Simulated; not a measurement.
Species: No3+. Configuration: [Xe] 4f14 5d10 5f13 6s1.5 6p6 7s0.5 (fractional occupations, a model configuration). Method: scalar-relativistic Kohn-Sham, r2SCAN, spin-polarised, spherical densities, finite nucleus; open shells are filled with parallel spins first (spin-orbit coupling, left out, can overturn this in heavy ions); meta-GGA in the generalised Kohn-Sham scheme; Fermi nuclear charge, rms radius 5.9 fm (estimated from 0.836 A^(1/3) + 0.57 fm); computed with a radial shooting solver on a logarithmic mesh with Libxc functionals. Some entries of the table are withheld. Estimate them.

| orbital | occ. | eigenvalue (Ry) | r(max) (bohr) |
|---|---|---|---|
| 1s up | 1 | -11034.42 | 0.006631 |
| 1s down | 1 | -11034.42 | 0.006631 |
| 2s up | 1 | -2154.875 | 0.04083 |
| 2s down | 1 | -2154.873 | 0.04083 |
| 2p up | 3 | -1715.637 | 0.03612 |
| 2p down | 3 | -1715.635 | 0.03612 |
| 3s up | 1 | -564.3521 | 0.1165 |
| 3s down | 1 | -564.3325 | 0.1165 |
| 3p up | 3 | -444.8876 | 0.1220 |
| 3p down | 3 | -444.8666 | 0.1220 |
| 3d up | 5 | -357.2173 | 0.1005 |
| 3d down | 5 | -357.2003 | 0.1005 |
| 4s up | 1 | -154.3972 | 0.2584 |
| 4s down | 1 | -154.3834 | 0.2584 |
| 4p up | 3 | -115.4568 | 0.2812 |
| 4p down | 3 | -115.4459 | 0.2813 |
| 4d up | 5 | -81.87449 | 0.2838 |
| 4d down | 5 | -81.86135 | 0.2838 |
| 4f up | 7 | -48.40892 | 0.2425 |
| 4f down | 7 | -48.38849 | 0.2425 |
| 5s up | 1 | -37.73256 | 0.5250 |
| 5s down | 1 | -37.67877 | 0.5249 |
| 5p up | 3 | -25.26107 | 0.5891 |
| 5p down | 3 | -25.19227 | 0.5888 |
| 5d up | 5 | -13.62881 | 0.6543 |
| 5d down | 5 | -13.54443 | 0.6537 |
| 6s up | 1 | -7.28501 | 1.093 |
| 6s down | 0.5 | -7.18043 | 1.094 |
| 6p up | 3 | (1) | 1.324 |
| 6p down | 3 | (2) | 1.329 |
| 5f up | 7 | -2.98921 | 0.7782 |
| 5f down | 6 | -2.89776 | 0.7772 |
| 7s up | 0.5 | -1.92271 | (3) |
| 6d up | 0 | -1.85076 | (4) |
| 7s down | 0 | -1.81924 | (5) |
| 6d down | 0 | -1.78641 | (6) |
| 7p up | 0 | -1.31280 | 3.271 |

Answer. 
(1) 6p up eigenvalue (Ry): -4.29521
(2) 6p down eigenvalue (Ry): -4.22253
(3) 7s up r(max) (bohr): 2.602
(4) 6d up r(max) (bohr): 1.833
(5) 7s down r(max) (bohr): 2.585
(6) 6d down r(max) (bohr): 1.823

Run time: the run behind this took 0.67 s on one thread (processor not recorded).
